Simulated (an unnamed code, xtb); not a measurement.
**Two isomers of C5H7GeNO**

Structure a: `C=[N][GeH2][c]1ccco1`, a singlet. Structure b: `N#C[C@@H]1C=CC[O][GeH2]1`, a singlet. Both are isolated molecules in the gas phase, relaxed with r2SCAN-D4/def2-SVP; the shapes shown needn't be the lowest conformers.

a (Å):

```xyz
15

C     1.6783    2.3356   -1.1303
C    -0.2107    0.3378    0.7204
C     0.1161   -0.9781    0.9597
C     0.5867   -1.0542    2.3070
C     0.5222    0.2218    2.7976
Ge   -0.8383    1.2957   -0.8404
N     0.5165    2.3074   -1.6356
O     0.0488    1.0689    1.8548
H     1.9959    1.7897   -0.2123
H     2.4701    2.9425   -1.6134
H    -1.3052    0.2723   -1.8796
H    -1.9503    2.2822   -0.4723
H     0.0225   -1.7985    0.2486
H     0.9266   -1.9389    2.8434
H     0.7667    0.6684    3.7593
```

b (Å):

```csv
atom,x (Å),y (Å),z (Å)
C,1.2225,1.3413,2.3127
C,1.4163,1.8840,0.9788
C,0.1044,2.1759,0.2671
C,-0.4888,1.4040,-0.6577
C,-0.0489,0.0890,-1.2269
Ge,2.4418,0.6197,-0.1518
N,1.0739,0.8795,3.3718
O,1.1528,-0.4592,-0.7451
H,2.0009,2.8172,1.0754
H,-0.3906,3.1095,0.5592
H,-1.4358,1.7648,-1.0795
H,-0.0118,0.1962,-2.3338
H,-0.8513,-0.6503,-1.0332
H,3.4079,-0.2790,0.6136
H,3.0869,1.4076,-1.3068
```

**Question.** Which of the two would you expect CCSD(T)/def2-SVP + ΔMP2/def2-TZVPP electronic energies to favour?

**Answer.** Structure b; the calculation gives E(b) − E(a) = −16.1 kcal/mol.

Level by level:

```json
{"level": "r2SCAN-D4/def2-SVP", "geometry": "r2SCAN-D4/def2-SVP", "E(b) − E(a) (kcal/mol)": "−9.6", "departure from the last row (kcal/mol)": "+6.5", "job, with rough time for the two": "optimisation, 2.7 min"}
{"level": "HF/def2-SVP", "geometry": "r2SCAN-D4/def2-SVP", "E(b) − E(a) (kcal/mol)": "−20.6", "departure from the last row (kcal/mol)": "−4.5", "job, with rough time for the two": "part of the CCSD(T) run"}
{"level": "MP2/def2-SVP", "geometry": "r2SCAN-D4/def2-SVP", "E(b) − E(a) (kcal/mol)": "−17.1", "departure from the last row (kcal/mol)": "−1.0", "job, with rough time for the two": "part of the CCSD(T) run"}
{"level": "CCSD(T)/def2-SVP", "geometry": "r2SCAN-D4/def2-SVP", "E(b) − E(a) (kcal/mol)": "−16.8", "departure from the last row (kcal/mol)": "−0.7", "job, with rough time for the two": "single point"}
{"level": "CCSD(T)/def2-SVP + ΔMP2/def2-TZVPP", "geometry": "r2SCAN-D4/def2-SVP", "E(b) − E(a) (kcal/mol)": "−16.1", "departure from the last row (kcal/mol)": "", "job, with rough time for the two": "single point, 3.4 min"}
```

As drawn, b has 1 C≡N, 3 C–C, 1 C=C, 1 C–O, 1 Ge–O in place of 1 C=N, 1 Ge–N, 3 C∷C, 2 C∷O (∷ is an aromatic bond). Structure a has a 5-membered ring (with an aromatic ring), b a 6-membered ring.

The levels shown agree on the order. The largest departure from CCSD(T)/def2-SVP + ΔMP2/def2-TZVPP is that of r2SCAN-D4/def2-SVP, 6.5 kcal/mol. Levels run at GFN2-xTB geometries aren't shown. The last row adds to CCSD(T) the change of the MP2 difference between the two basis sets, here +0.7 kcal/mol.

With thermal terms from frequencies at re-optimised GFN2-xTB minima (ideal gas, soft modes damped towards free rotors, one conformer each, 298.15 K, 1 atm): the zero-point term adds +0.3 kcal/mol; ΔH is −15.9 and ΔG −15.2 kcal/mol.

The correlated steps freeze 16 core orbitals; the filled d shell of Ge is correlated, in a basis made for valence electrons. Mirror images aren't counted in ΔG. Codes used: unnamed code, xtb 6.7.1; the last row on 4 threads of Arm Neoverse V1 on a shared host.

Wall times with 15 atoms in the input: unnamed code (10 runs), 0.34 to 93 s each. They ran on 4 threads of Arm Neoverse V1. Each time covers all that its run computed. The machines were shared with other jobs. The unnamed code was a development build.
